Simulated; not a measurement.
All-electron atom: Am XLII in [Kr] 4d10 4f8.

Calculated with a radial shooting solver on a logarithmic mesh with Libxc functionals: Dirac Kohn-Sham, relativistic LDA (MacDonald-Vosko exchange, VWN5 correlation), spin-unpolarised, spherical densities, finite nucleus; open shells fill j = l - 1/2 first; Fermi nuclear charge, rms radius 5.9048 fm.

Energy parts (eV):
total: -801006.30
kinetic: 997366.87
electron-nucleus: -1993242.16
Hartree: 204404.71
exchange-correlation: -9535.71

Orbitals (lengths in bohr, moments of r in powers of bohr; <r^-3> diverges for s and p1/2):
orbital,occ.,eigenvalue (eV),<r>,<1/r>,<r^-3>,<r^4>,small-component weight
1s1/2,2,-125702.6,0.01309,129.0,-,1.684e-07,1.36e-01
2s1/2,2,-25090.99,0.05405,32.88,-,0.00002242,3.23e-02
2p1/2,2,-24315.64,0.04355,32.86,-,0.00001266,3.25e-02
2p3/2,4,-19891.52,0.05412,23.58,39320,0.00002507,2.72e-02
3s1/2,2,-7573.949,0.1404,11.98,-,0.0007822,1.12e-02
3p1/2,2,-7215.977,0.1315,11.90,-,0.0006562,1.12e-02
3p3/2,4,-6178.475,0.1501,9.438,9994,0.001071,9.65e-03
3d3/2,4,-5610.485,0.1291,9.341,1789,0.0006664,9.54e-03
3d5/2,6,-5401.812,0.1345,8.859,1354,0.0007653,9.15e-03
4s1/2,2,-3027.870,0.2957,5.334,-,0.01378,4.43e-03
4p1/2,2,-2863.877,0.2920,5.242,-,0.01357,4.35e-03
4p3/2,4,-2563.032,0.3241,4.402,2975,0.02022,3.78e-03
4d3/2,4,-2302.828,0.3145,4.261,517.4,0.01920,3.61e-03
4d5/2,6,-2244.895,0.3235,4.095,383.4,0.02128,3.47e-03
4f5/2,6,-1912.342,0.2986,3.895,102.2,0.01680,3.17e-03
4f7/2,2,-1895.373,0.3025,3.834,95.73,0.01757,3.12e-03

The highest occupied level is 4f7/2 at -1895.4 eV. The density falls to 0.001 e/bohr^3 at r = 0.96 bohr. The electron density at the nucleus is 7.721e+06 e/bohr^3. For comparison, the ionisation energy in NIST's Atomic Spectra Database is 1900 eV (theoretical). In exact Kohn-Sham theory the highest level is minus the ionisation energy; the functional's error, spin-orbit coupling or QED terms that a run lacks, the filling of open shells and the uncertainty of a tabulated value can all part the two.

Beside tabulated values, note that spin-unpolarised runs miss the spin-polarisation part of the exchange energy of open shells.

Time and hardware: the calculation behind this took 0.12 s of wall time on one thread (processor not recorded).
